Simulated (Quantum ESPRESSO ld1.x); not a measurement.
Values are calculated unless marked as measured or tabulated.
Fm LXXXIX, configuration [Ne] 3s2 (the NIST ground configuration).

Level of theory: Dirac Kohn-Sham, PBEsol, spin-unpolarised, spherical densities, point nucleus (ld1.x of Quantum ESPRESSO 7.5).

Energy parts (eV):
total: -634233
kinetic: 889364
electron-nucleus: -1557001
Hartree: 39433
exchange-correlation: -6029

Orbitals (lengths in bohr, moments of r in powers of bohr; <r^-3> diverges for s and p1/2):
| orbital | occ. | eigenvalue (eV) | <r> | <r^-3> |
|---|---|---|---|---|
| 1s1/2 | 2 | -152002 | 0.01196 | - |
| 2s1/2 | 2 | -36470.6 | 0.04880 | - |
| 2p1/2 | 2 | -35682.6 | 0.03898 | - |
| 2p3/2 | 4 | -29666.0 | 0.05000 | 49660 |
| 3s1/2 | 2 | -14827.9 | 0.1204 | - |

The highest occupied level is 3s1/2 at -14827.9 eV. For comparison, the ionisation energy in NIST's Atomic Spectra Database is 14800 eV (theoretical). In exact Kohn-Sham theory the highest level is minus the ionisation energy, but local and semilocal functionals leave it too shallow, through self-interaction and a potential that decays too fast; potentials with the right tail come closer.

Timing: the run behind this took 0.58 s (wall time) on one thread (processor not recorded).
